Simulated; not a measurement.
Coulomb parameter of the 6d shell of the seaborgium ion Sg2+ in the model configuration [Rn] 5f14 6d3 7s1, as a second difference U = [E(n + 0.25) + E(n - 0.25) - 2 E(n)] / (0.25)^2 with all orbitals relaxed. "Bare": the charge of the atom changes with n. "Screened": the 7s shell takes up the change at fixed total charge, which measures U(6d,6d) + U(7s,7s) - 2 U(6d,7s). All-electron calculation, Dirac Kohn-Sham, PBE, spin-unpolarised, spherical densities, finite nucleus; open shells are shared between the two j in proportion to 2j + 1; Fermi nuclear charge, rms radius 5.97 fm (estimated from 0.836 A^(1/3) + 0.57 fm). Program: a radial shooting solver on a logarithmic mesh with Libxc functionals.

case                      configuration  E - E(n) (eV)
start                 [Rn] 5f14 6d3 7s1          0.000
bare +0.25         [Rn] 5f14 6d3.25 7s1         -4.732
bare -0.25         [Rn] 5f14 6d2.75 7s1          5.345
screened +0.25  [Rn] 5f14 6d3.25 7s0.75          0.408
screened -0.25  [Rn] 5f14 6d2.75 7s1.25         -0.384

U(bare) = 9.806 eV, U(screened by 7s) = 0.373 eV.

Cost: 5 timed runs behind this needed 0.23 to 0.24 s of wall time each (median 0.23 s), on one thread (processor not recorded).
